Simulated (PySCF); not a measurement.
Match each property card to its molecule.

Structures:
1. `CN(C)[Si@H](N)/C(F)=C/[SiH3]`
2. `CS(=O)(=O)c1ccccc1`
3. `C#CC(C)(C)[SiH2]C`
4. `C=C=C(C)CC#N`
5. `C=C[C@H](F)[SiH2]O`

Card P (geometry GFN2-xTB):
* Rotational constants A, B, C: 1.903, 0.584, 0.538 GHz
* Point group: C1
* 13C chemical shifts (computed TMS as zero) by class (GIAO PBE0/pcSseg-1): 196.7 (1 C), 113.3 (1 C), 39.5 (2 C) ppm
* Isotropic shieldings of nuclei other than C and H, by class (GIAO PBE0/pcSseg-1): 244 (1 N), 245 (1 N), 240 (1 F), 383 (1 Si), 441 (1 Si) ppm
* HOMO energy (PBE0/pcSseg-1): -6.47 eV
* Dipole moment (PBE0/pcSseg-1): 2.19 D

Card Q (geometry GFN2-xTB):
* Rotational constants A, B, C: 4.555, 1.653, 1.404 GHz
* Static isotropic polarisability (B3LYP/def2-SVPD): 78.4 au
* Lowest singlet excitation (TDDFT B3LYP/def2-SVPD): 5.62 eV (221 nm, f = 0.002)
* Strongest line among the 8 lowest singlet transitions (TDDFT B3LYP/def2-SVPD): S7 at 7.41 eV (167 nm, f = 0.375)
* HOMO energy (B3LYP/def2-SVPD): -7.43 eV

Card R (geometry GFN2-xTB):
* Rotational constants A, B, C: 2.472, 1.735, 1.413 GHz
* Static isotropic polarisability (B3LYP/def2-SVPD): 98.0 au
* HOMO energy (B3LYP/def2-SVPD): -7.08 eV
* Isotropic shieldings of nuclei other than C and H, by class (GIAO PBE0/pcSseg-1): 374 (1 Si) ppm
* Strongest line among the 8 lowest singlet transitions (TDDFT B3LYP/def2-SVPD): S3 at 6.64 eV (187 nm, f = 0.050)
* Lowest triplet excitation (Tamm–Dancoff) (TDA B3LYP/def2-SVPD): 5.43 eV

Card S (geometry GFN2-xTB):
* Rotational constants A, B, C: 4.113, 1.993, 1.779 GHz
* Static isotropic polarisability (B3LYP/def2-SVPD): 68.2 au
* Lowest singlet excitation (TDDFT B3LYP/def2-SVPD): 5.95 eV (208 nm, f = 0.010)
* Core binding energies (ΔSCF SCAN, pcX-2 on the ionised atom, pcseg-1 elsewhere, spin-free X2C, 2p3/2 from a spin–orbit splitting computed afterwards within the 2p shell): Si2p3/2 107.3, C1s 290.1, C1s 290.8, C1s 292.5, O1s 538.7, F1s 692.3, Si1s 1847.2 eV
* Isotropic shieldings of nuclei other than C and H, by class (GIAO PBE0/pcSseg-1): 339 (1 O), 436 (1 F), 379 (1 Si) ppm
* Point group: C1
* HOMO energy (B3LYP/def2-SVPD): -7.18 eV

Card T (geometry GFN2-xTB):
- Rotational constants A, B, C: 2.544, 0.822, 0.729 GHz
- Dipole moment (PBE0/pcSseg-1): 5.16 D
- Isotropic shieldings of nuclei other than C and H, by class (GIAO PBE0/pcSseg-1): 137 (2 O), 214 (1 S) ppm
- HOMO energy (PBE0/pcSseg-1): -8.06 eV
- 13C chemical shifts (computed TMS as zero) by class (GIAO PBE0/pcSseg-1): 149.8 (1 C), 138.9 (1 C), 134.5 (2 C), 133.0 (2 C), 52.0 (1 C) ppm

All species are isolated and taken at one optimised geometry, non-relativistic unless stated; the electronic structure was computed with PySCF and density fitting. NMR classes are plain means over equivalent atoms (diastereotopic ones count apart unless rotation or inversion swaps them), as if these changed places fast.

**Question.** Which card belongs to which structure?

**Answer.** P = 1, Q = 4, R = 3, S = 5, T = 2. What ties each card to its structure:
- 1 (card P), C4H13FN2Si2, monoisotopic mass 164.1 u, 9 heavy atoms: 4 C in 3 classes; the least shielded carbon (196.7 ppm) is a vinylic C–F carbon; an asymmetric top with C = 0.538 GHz, the lowest such constant on the cards; dipole 2.19 D.
- 2 (card T), C7H8O2S, monoisotopic mass 156.0 u, 10 heavy atoms: 7 C in 5 classes; the least shielded carbon (149.8 ppm) is a substituted aromatic carbon; an asymmetric top with C = 0.729 GHz; dipole 5.16 D.
- 3 (card R), C6H12Si, monoisotopic mass 112.1 u, 7 heavy atoms: an asymmetric top with C = 1.413 GHz; polarisability 98.0 au for 62 electrons, the largest shown.
- 4 (card Q), C6H7N, monoisotopic mass 93.1 u, 7 heavy atoms: an asymmetric top with C = 1.404 GHz; polarisability 78.4 au for 50 electrons.
- 5 (card S), C3H7FOSi, monoisotopic mass 106.0 u, 6 heavy atoms: core lines of C, F, O and Si; an asymmetric top with C = 1.779 GHz, the highest such constant on the cards; polarisability 68.2 au for 56 electrons, the smallest shown.

Time and hardware: 8 timed runs behind this (inputs of 13 to 22 atoms) took 25 s to 2.1 min of wall time each (median 51 s), on one thread of various AMD EPYC and Arm Neoverse processors (where recorded). Among them: TDDFT B3LYP/def2-SVPD (3 runs, 13 to 19 atoms), 25 to 92 s each; PBE0/pcSseg-1 NMR shielding (4 runs, 13 to 22 atoms), 30 to 84 s each. Each time covers all that its run computed. Some hosts were shared with other jobs, which can slow a run.
